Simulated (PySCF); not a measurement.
# [Yb(mal)]2+ at several levels of theory

Computed with PySCF 2.14.0 (density fitting, no spin-orbit coupling) at the geometry relaxed with TPSS:

```xyz
9
[Yb(mal)]2+ (singlet in the valence; each metal's 4f electrons, 13 of them, lie in its core potential, out of spins and levels)
Yb    0.0000    0.0000   -0.4690
O     1.3038    0.0000    1.0614
O    -1.3038    0.0000    1.0614
C     1.2265    0.0000    2.3803
C    -1.2265    0.0000    2.3803
C     0.0000    0.0000    3.0566
H     2.1919    0.0000    2.9113
H    -2.1919    0.0000    2.9113
H     0.0000    0.0000    4.1520
```

```
level                                                              basis    state  HOMO (eV)  gap (eV)  charge on Yb1 (e)  population of f-type functions on Yb1 (polarisation alone where 4f lies in the core)  dipole about the centre of mass (D)  largest force component (eV/Å)
 TPSS      Yb lcecp-1-SVP with ECP59, O def2-SVP, C def2-SVP, H def2-SVP  singlet     -16.09      2.89               1.75                                                                                  0.04                                 0.98                            0.01
 TPSS  Yb lcecp-1-TZVP with ECP59, O def2-TZVP, C def2-TZVP, H def2-TZVP  singlet     -15.97      2.89               1.93                                                                                  0.04                                 0.93                            0.47
```

In the lcecp rows the 4f levels are missing from HOMO and gap, and the state counts the valence alone.

Charges are Mulliken's, which hang on the basis. The relaxation used the grid (50, 194), these runs (75, 302) or, all-electron (x2c bases, spin-free X2C Hamiltonian), (99, 590).

Task: Order these levels, in the first row's basis, by the HOMO–LUMO gap they give here, smallest first.
A. revPBE
B. TPSSh
C. HF
D. M06-L

Result: A (2.73 eV), D (3.10 eV), B (3.63 eV), C (9.06 eV).

Task: And their other results?

Result: 
| level | state | HOMO (eV) | gap (eV) | charge on Yb1 (e) | population of f-type functions on Yb1 (polarisation alone where 4f lies in the core) | dipole about the centre of mass (D) | largest force component (eV/Å) |
| --- | --- | --- | --- | --- | --- | --- | --- |
| M06-L | singlet | -16.13 | 3.10 | 1.89 | 0.04 | 0.36 | 0.85 |
| TPSSh | singlet | -16.46 | 3.63 | 1.80 | 0.04 | 0.77 | 0.24 |
| HF | singlet | -18.93 | 9.06 | 2.12 | 0.05 | 0.69 | 1.68 |
| revPBE | singlet | -16.09 | 2.73 | 1.70 | 0.04 | 1.12 | 0.21 |

In the first row's basis the gap widens with exact exchange: 2.7 to 3.1 eV for revPBE, TPSS, M06-L (none); 3.6 eV for TPSSh (a fixed share); 9.1 eV for Hartree–Fock (rising or full at long range).

No frequency check is given that shows the relaxed geometry to be a minimum. An lcecp potential fixes the number of 4f electrons, so in runs with it no electron can move into or out of that shell.

Cost: 6 timed runs behind this (inputs of 9 atoms) needed 3.5 to 45 s of wall time each (median 11 s), on 2 threads of Arm Neoverse V1. The hosts were shared with other jobs, which can slow a run.
